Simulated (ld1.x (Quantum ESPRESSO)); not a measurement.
# Configuration tests for copper (PAW)

ld1.x (Quantum ESPRESSO) 7.5 input, shortened:

```
&input
   title='Cu', zed=29., rel=1, dft='PZ', iswitch=3,
   config='[Ar] 3d10 4s1 4p0'
 /
 &inputp
   pseudotype=3, lpaw=.true., tm=.true., lloc=-1, rcloc=1.00,
   nlcc=.false.,
   which_augfun='BG', rmatch_augfun=0.75
 /
6
3S  1  0   2.00   0.00  1.00  1.15  0.0
4S  2  0   1.00   0.00  1.00  1.15  0.0
3P  2  1   6.00   0.00  1.05  1.30  0.0
4P  3  1   0.00   0.00  1.05  1.30  0.0
3D  3  2  10.00   0.00  1.00  1.40  0.0
3D  3  2   0.00   0.10  1.00  1.40  0.0
 &test
   configts(1)='3s2 3p6 3d10 4s1 4p0'
 /
```

Energies are relative to the spin-unpolarised reference configuration 3s2 3p6 3d10 4s1 4p0; without spin polarisation the order of configurations can differ from experiment. Not all tests gave a result: test run stopped at test 5 of 9 (negative rho).

Its overlap operator is not positive definite in a basis up to 400 Ry (lowest eigenvalue p -180.93), so the file is unfit for use: the generalised eigenproblem breaks down once the basis is large enough, and its test numbers describe a broken file.

```
valence configuration  charge  ΔE all-electron (eV)  error AE − PS (meV)
 3s2 3p6 3d10 4s0 4p0      +1                 8.434                  -23
  3s2 3p6 3d9 4s0 4p0      +2                30.121                 -5.5
  3s2 3p6 3d8 4s0 4p0      +3                69.485                  -67
  3s2 3p6 3d9 4s2 4p0       0                 2.003                 -119
```

These tests converged, but a pseudo level misses the all-electron one widely, so the file describes the atom poorly there or has found another state: 3s2 3p6 3d9 4s0 4p0: empty 4p by 2.9 eV (a node warning on the way).

The ghost test of this file was not conclusive.

Run time: the calculation behind this needed 2.6 s on one thread (processor not recorded).
